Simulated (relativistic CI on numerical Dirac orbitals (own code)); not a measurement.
**Line list: Forbidden lines, Ds LX**

Method of calculation: Dirac-Coulomb-Breit CI, separate exchange-only KLI orbitals for each configuration, a model potential for QED, unscaled Slater integrals (own radial code, finite nucleus).

CI space (outside the closed core [Ar] 3d10): 4s²4p⁶4d¹⁰4f⁵, 4s²4p⁶4d⁹4f⁶, 4s²4p⁶4d¹⁰4f⁴5s, 4s²4p⁵4d¹⁰4f⁶, 4s²4p⁶4d¹⁰4f³5s², 4s²4p⁶4d¹⁰4f⁴5p, 4s4p⁶4d¹⁰4f⁶, 4s²4p⁶4d¹⁰4f³5s5p, 4s²4p⁶4d¹⁰4f⁴5d, 4s²4p⁶4d¹⁰4f³5s5d, 4s²4p⁶4d¹⁰4f³5p², 4p⁶4d¹⁰4f⁷, 4s²4p⁵4d¹⁰4f⁴5s². Levels of other configurations are missing.

```
λ vac (nm)                      Lower                       Upper  Type   A (s⁻¹)  E lower (cm⁻¹)  E upper (cm⁻¹)
    17.909   4s²4p⁶4d¹⁰4f⁵ ⁴G°5/2 [1]   4s²4p⁶4d¹⁰4f⁵ ⁴D°7/2 [15]    M1  1.80e+04               0          558383
    23.729   4s²4p⁶4d¹⁰4f⁵ ⁴G°5/2 [1]   4s²4p⁶4d¹⁰4f⁵ ²D°5/2 [12]    M1  5.34e+04               0          421429
    26.029   4s²4p⁶4d¹⁰4f⁵ ⁴G°7/2 [2]   4s²4p⁶4d¹⁰4f⁵ ⁴H°9/2 [32]    M1  1.39e+04          270190          654372
    27.833   4s²4p⁶4d¹⁰4f⁵ ⁴F°3/2 [4]   4s²4p⁶4d¹⁰4f⁵ ⁴P°3/2 [31]    M1  2.09e+05          293460          652748
    29.086   4s²4p⁶4d¹⁰4f⁵ ⁶H°5/2 [3]   4s²4p⁶4d¹⁰4f⁵ ⁴F°5/2 [25]    M1  5.35e+05          284620          628427
    29.281  4s²4p⁶4d¹⁰4f⁵ ²L°15/2 [6]  4s²4p⁶4d¹⁰4f⁵ ⁴K°13/2 [35]    M1  2.34e+05          317572          659092
    29.594   4s²4p⁶4d¹⁰4f⁵ ⁴D°1/2 [5]   4s²4p⁶4d¹⁰4f⁵ ⁴P°3/2 [31]    M1  6.42e+04          314839          652748
    29.854   4s²4p⁶4d¹⁰4f⁵ ⁴F°3/2 [4]   4s²4p⁶4d¹⁰4f⁵ ⁴F°5/2 [25]    M1  1.96e+05          293460          628427
    30.460   4s²4p⁶4d¹⁰4f⁵ ⁴G°7/2 [2]   4s²4p⁶4d¹⁰4f⁵ ⁶F°7/2 [19]    M1  2.59e+05          270190          598484
    30.602   4s²4p⁶4d¹⁰4f⁵ ²H°9/2 [7]  4s²4p⁶4d¹⁰4f⁵ ²H°11/2 [34]    M1  2.70e+04          332168          658940
    31.466   4s²4p⁶4d¹⁰4f⁵ ⁴G°7/2 [2]   4s²4p⁶4d¹⁰4f⁵ ⁶F°5/2 [17]    M1  4.47e+05          270190          587991
    31.495   4s²4p⁶4d¹⁰4f⁵ ⁶H°5/2 [3]   4s²4p⁶4d¹⁰4f⁵ ⁴F°3/2 [20]    M1  7.79e+04          284620          602135
    31.861   4s²4p⁶4d¹⁰4f⁵ ⁶H°5/2 [3]   4s²4p⁶4d¹⁰4f⁵ ⁶F°7/2 [19]    M1  7.01e+05          284620          598484
    31.885  4s²4p⁶4d¹⁰4f⁵ ²I°11/2 [8]  4s²4p⁶4d¹⁰4f⁵ ⁴K°13/2 [35]    M1  1.93e+04          345463          659092
    31.900  4s²4p⁶4d¹⁰4f⁵ ²I°11/2 [8]  4s²4p⁶4d¹⁰4f⁵ ²H°11/2 [34]    M1  1.52e+05          345463          658940
    32.086   4s²4p⁶4d¹⁰4f⁵ ⁴F°3/2 [4]   4s²4p⁶4d¹⁰4f⁵ ²P°1/2 [22]    M1  8.06e+05          293460          605119
    32.331   4s²4p⁶4d¹⁰4f⁵ ²H°9/2 [7]   4s²4p⁶4d¹⁰4f⁵ ⁴I°9/2 [27]    M1  2.09e+05          332168          641471
    32.372  4s²4p⁶4d¹⁰4f⁵ ²I°11/2 [8]   4s²4p⁶4d¹⁰4f⁵ ⁴H°9/2 [32]    M1  9.23e+04          345463          654372
    32.397   4s²4p⁶4d¹⁰4f⁵ ⁴F°3/2 [4]   4s²4p⁶4d¹⁰4f⁵ ⁴F°3/2 [20]    M1  3.03e+05          293460          602135
    32.558  4s²4p⁶4d¹⁰4f⁵ ²K°13/2 [9]  4s²4p⁶4d¹⁰4f⁵ ⁴K°13/2 [35]    M1  7.24e+04          351951          659092
    32.574  4s²4p⁶4d¹⁰4f⁵ ²K°13/2 [9]  4s²4p⁶4d¹⁰4f⁵ ²H°11/2 [34]    M1  3.16e+04          351951          658940
    32.732   4s²4p⁶4d¹⁰4f⁵ ²H°9/2 [7]   4s²4p⁶4d¹⁰4f⁵ ⁴G°7/2 [26]    M1  3.70e+05          332168          637676
    32.904   4s²4p⁶4d¹⁰4f⁵ ⁴G°7/2 [2]   4s²4p⁶4d¹⁰4f⁵ ⁶H°9/2 [16]    M1  1.19e+06          270190          574100
    32.963   4s²4p⁶4d¹⁰4f⁵ ⁶H°5/2 [3]   4s²4p⁶4d¹⁰4f⁵ ⁶F°5/2 [17]    M1  5.24e+05          284620          587991
    33.879  4s²4p⁶4d¹⁰4f⁵ ²K°13/2 [9]  4s²4p⁶4d¹⁰4f⁵ ⁴L°15/2 [29]    M1  2.91e+05          351951          647118
    33.952   4s²4p⁶4d¹⁰4f⁵ ⁴F°3/2 [4]   4s²4p⁶4d¹⁰4f⁵ ⁶F°5/2 [17]    M1  3.96e+05          293460          587991
    33.962  4s²4p⁶4d¹⁰4f⁵ ²L°15/2 [6]  4s²4p⁶4d¹⁰4f⁵ ⁴M°17/2 [24]    M1  4.44e+05          317572          612018
    34.076   4s²4p⁶4d¹⁰4f⁵ ⁴G°5/2 [1]    4s²4p⁶4d¹⁰4f⁵ ⁴F°3/2 [4]    M1  3.72e+05               0          293460
    34.449   4s²4p⁶4d¹⁰4f⁵ ⁴D°1/2 [5]   4s²4p⁶4d¹⁰4f⁵ ²P°1/2 [22]    M1  1.43e+05          314839          605119
    34.807   4s²4p⁶4d¹⁰4f⁵ ⁴D°1/2 [5]   4s²4p⁶4d¹⁰4f⁵ ⁴F°3/2 [20]    M1  5.20e+05          314839          602135
    35.135   4s²4p⁶4d¹⁰4f⁵ ⁴G°5/2 [1]    4s²4p⁶4d¹⁰4f⁵ ⁶H°5/2 [3]    M1  6.11e+05               0          284620
    35.765  4s²4p⁶4d¹⁰4f⁵ ²G°7/2 [10]   4s²4p⁶4d¹⁰4f⁵ ⁴H°9/2 [32]    M1  2.28e+05          374771          654372
    36.073  4s²4p⁶4d¹⁰4f⁵ ²L°15/2 [6]  4s²4p⁶4d¹⁰4f⁵ ⁴M°15/2 [18]    M1  5.61e+05          317572          594789
    36.920   4s²4p⁶4d¹⁰4f⁵ ²H°9/2 [7]  4s²4p⁶4d¹⁰4f⁵ ⁶H°11/2 [21]    M1  3.91e+05          332168          603021
    37.011   4s²4p⁶4d¹⁰4f⁵ ⁴G°5/2 [1]    4s²4p⁶4d¹⁰4f⁵ ⁴G°7/2 [2]    M1  7.14e+05               0          270190
    37.495  4s²4p⁶4d¹⁰4f⁵ ²G°7/2 [10]   4s²4p⁶4d¹⁰4f⁵ ⁴I°9/2 [27]    M1  1.03e+05          374771          641471
    37.707  4s²4p⁶4d¹⁰4f⁵ ²I°11/2 [8]  4s²4p⁶4d¹⁰4f⁵ ⁴L°13/2 [23]    M1  1.99e+05          345463          610668
    38.037  4s²4p⁶4d¹⁰4f⁵ ²G°7/2 [10]   4s²4p⁶4d¹⁰4f⁵ ⁴G°7/2 [26]    M1  7.68e+04          374771          637676
    38.652  4s²4p⁶4d¹⁰4f⁵ ²K°13/2 [9]  4s²4p⁶4d¹⁰4f⁵ ⁴L°13/2 [23]    M1  3.61e+05          351951          610668
    38.826  4s²4p⁶4d¹⁰4f⁵ ²I°11/2 [8]  4s²4p⁶4d¹⁰4f⁵ ⁶H°11/2 [21]    M1  2.38e+05          345463          603021
    39.424  4s²4p⁶4d¹⁰4f⁵ ²G°7/2 [10]   4s²4p⁶4d¹⁰4f⁵ ⁴F°5/2 [25]    M1  9.24e+04          374771          628427
    41.180  4s²4p⁶4d¹⁰4f⁵ ²K°13/2 [9]  4s²4p⁶4d¹⁰4f⁵ ⁴M°15/2 [18]    M1  7.06e+04          351951          594789
    41.334   4s²4p⁶4d¹⁰4f⁵ ²H°9/2 [7]   4s²4p⁶4d¹⁰4f⁵ ⁶H°9/2 [16]    M1  9.80e+04          332168          574100
    41.690  4s²4p⁶4d¹⁰4f⁵ ²H°9/2 [11]   4s²4p⁶4d¹⁰4f⁵ ⁴I°9/2 [27]    M1  1.72e+05          401606          641471
    44.700  4s²4p⁶4d¹⁰4f⁵ ²G°7/2 [10]   4s²4p⁶4d¹⁰4f⁵ ⁶F°7/2 [19]    M1  8.58e+04          374771          598484
```

Terms are leading LS components. Brackets give the number of a level in order of energy, since labels repeat. The list gives strong lines, with weight on those to low levels, among the lowest 400 of 9793 levels, so that lines to higher ones, which can be the strongest, are missing. Levels whose partners in the same complex of configurations lie outside the list can be far off, and so can their lines. Rates are taken at the computed energies, electric ones in the length gauge.

At this charge energies of transitions that change n are usually good to better than 1 %, and those within a shell (Δn = 0) to a few per cent.

LS names give the leading component of a level, which can be under half, so a name can repeat, a term be missing and a line seem to break the LS rules.

Run time: the calculation behind this needed 21 s of wall time on one thread (processor not recorded).
